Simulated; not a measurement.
Values are calculated unless marked as measured or tabulated.
Problem. The table gives one normalised radial function P(r) = r R(r) of Rf4+ in [Rn] 5f14 (r in bohr). Level of theory: non-relativistic Kohn-Sham, PBE, spin-polarised, spherical densities, point nucleus; relativity is left out, which matters for an element this heavy (a radial shooting solver on a logarithmic mesh with Libxc functionals).

r               P
0.0009991   0.0000
0.001163    0.0000
0.001343    0.0000
0.001551    0.0001
0.001792    0.0001
0.002086    0.0002
0.002409    0.0003
0.002782    0.0004
0.003239    0.0006
0.00374     0.0009
0.004319    0.0014
0.004988    0.0021
0.005807    0.0032
0.006707    0.0048
0.007746    0.0072
0.008945    0.0106
0.01041     0.0159
0.01203     0.0232
0.01389     0.0335
0.01604     0.0479
0.01867     0.0690
0.02157     0.0962
0.02491     0.1321
0.029       0.1810
0.03349     0.2387
0.03867     0.3068
0.04466     0.3828
0.05199     0.4649
0.06005     0.5338
0.06935     0.5792
0.08009     0.5830
0.09324     0.5208
0.1077      0.3841
0.1244      0.1692
0.1448     -0.1235
0.1672     -0.4206
0.1931     -0.6738
0.223      -0.8121
0.2596     -0.7675
0.2998     -0.5195
0.3462     -0.1000
0.3999      0.4104
0.4655      0.9238
0.5376      1.2727
0.6209      1.4189
0.717       1.3585
0.8347      1.1301
0.964       0.8425
1.113       0.5614
1.296       0.3232
1.497       0.1692
1.729       0.0776
1.996       0.0307
2.324       0.0096
2.684       0.0026
3.1         0.0006
3.58        0.0001
4.168       0.0000
4.813       0.0000

Which n and l does it have? It may be an empty orbital.

Solution. n = 5, l = 2: the number of nodes gives n - l - 1 = 2, the rise at small r (about r^(l+1)) gives l, and the extent must fit the shell. The curve is that of 5d. 5d: eigenvalue -212.01 eV, 2 radial nodes at r = 0.136, 0.357 bohr, <r> = 0.693 bohr, 90 % of the charge inside 1.00 bohr.

Time and hardware: the calculation behind this took 0.52 s on one thread (processor not recorded).
